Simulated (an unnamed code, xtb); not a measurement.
# Isomers of C5H6S2 in order of energy

4 gas-phase structures of C5H6S2, from a drawn sample of its isomers (lower ones may exist). Each was relaxed with GFN2-xTB; where two conformers were screened, the lower at r2SCAN-D4/def2-SVP is listed:

A. `SCc1cccs1`, a singlet
B. `S=C1C=CSCC1`, a singlet
C. `Cc1ccsc1S`, a singlet
D. `Cc1ccc(S)s1`, a singlet

Which do you expect lowest at r2SCAN-D4/def2-SVP, and how would the others follow?

Calculated order at r2SCAN-D4/def2-SVP: D (0.0), C (0.5), A (2.0), B (5.7) kcal/mol. Less than 1 kcal/mol parts D and C, so the order within that pair means little.

Energies above the lowest of each column, in kcal/mol; the last columns are at PBE0-D3(BJ)/def2-SVP geometries:

| structure | GFN2-xTB | HF/STO-3G | r2SCAN-D4/def2-SVP | PBE0-D3(BJ)/def2-SVP | CCSD(T)/def2-SVP + ΔMP2/def2-TZVPP |
| --- | --- | --- | --- | --- | --- |
| D | 0.0 | 0.0 | 0.0 | 0.6 | 0.5 |
| C | 0.4 | 1.4 | 0.5 | 0.0 | 0.0 |
| A | 2.4 | 7.7 | 2.0 | 3.6 | 2.8 |
| B | 6.6 | 20.7 | 5.7 | 8.9 | 10.6 |

CCSD(T)/def2-SVP + ΔMP2/def2-TZVPP has C and D within 1 kcal/mol of each other at the bottom, and every level picks one of them. CCSD(T)/def2-SVP + ΔMP2/def2-TZVPP orders those it was run on as C (0.0), D (0.5), A (2.8), B (10.6) kcal/mol. Less than 1 kcal/mol parts C and D, so the order within that pair means little. Flexible structures stand in one conformer each, not always the lowest. ΔMP2 is the change of the MP2 energy from the smaller to the larger basis.

Over these structures GFN2-xTB departs from r2SCAN-D4/def2-SVP by 0.4 kcal/mol on average once a common shift is removed. The r2SCAN-D4/def2-SVP energy: about 2.1 s on a shared host (unnamed code).

Hardware for the timed run behind this: 4 threads of Arm Neoverse V1. The machine was shared with other jobs. The unnamed code was a development build.
